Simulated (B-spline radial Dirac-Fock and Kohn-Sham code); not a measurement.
# X-ray scattering factor of Cf⁵⁴⁺

System: the Cf⁵⁴⁺ ion, [Kr] 4d8.

Method: Dirac-Fock orbitals of the configuration average with a finite nucleus. Computed with a radial finite-basis atomic code. f₀ is the Fourier transform of the spherical electron density, S the Waller-Hartree incoherent function, and s = sin θ/λ.

```tsv
s (Å⁻¹)	f₀	S
0	44.000	0.000
0.08	43.912	0.073
0.1	43.863	0.115
0.12	43.803	0.165
0.14	43.733	0.224
0.17	43.607	0.329
0.2	43.457	0.453
0.24	43.222	0.648
0.29	42.871	0.936
0.35	42.372	1.342
0.42	41.686	1.893
0.51	40.656	2.705
0.61	39.344	3.714
0.73	37.581	5.029
0.88	35.181	6.752
1.05	32.340	8.719
1.27	28.716	11.169
1.52	24.971	13.757
1.83	21.167	16.680
2.19	17.950	19.712
2.63	15.307	22.865
3.16	13.043	25.859
3.8	10.717	28.606
```

f₀ starts at the number of electrons, 44, and has fallen to half at s ≈ 1.76 Å⁻¹. The sum of ⟨r²⟩ over the electrons is 1.859 bohr².
